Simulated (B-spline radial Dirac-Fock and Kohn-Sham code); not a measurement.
# The Ts atom: differential elastic cross section for electrons at 10 keV

These are calculated numbers from a radial finite-basis atomic code; the model is relativistic (Dirac) partial waves in the static field of the Dirac-Fock atom with Furness-McCarthy exchange, without polarisation or absorption potentials.

```
θ (°)  dσ/dΩ (a₀²/sr)  Sherman function
    0             539             0.000
    1             415             0.000
    2             224             0.000
    3             111             0.000
    5            31.8             0.001
    7            12.1             0.002
   10            4.26             0.002
   15            1.33            -0.005
   20           0.605            -0.018
   25           0.326            -0.022
   30           0.195             0.001
   40          0.0851             0.098
   50          0.0435             0.085
   60          0.0271            -0.143
   70          0.0222            -0.291
   80          0.0209            -0.160
   90          0.0185             0.097
  100          0.0136             0.378
  110         0.00791             0.628
  120         0.00427             0.425
  130         0.00518            -0.479
  140          0.0113            -0.530
  150          0.0214            -0.354
  160          0.0322            -0.208
  170          0.0405            -0.096
  180          0.0436             0.000
```

The total elastic cross section is 4.65 a₀², the first transport cross section 0.255 a₀² and the second, weighted with (3/2) sin²θ, 0.370 a₀². The mean deflection is ⟨1 − cos θ⟩ = 0.0549, and 1.8 % of the collisions scatter beyond 90°.

On this grid of angles the cross section has a minimum near 120°.
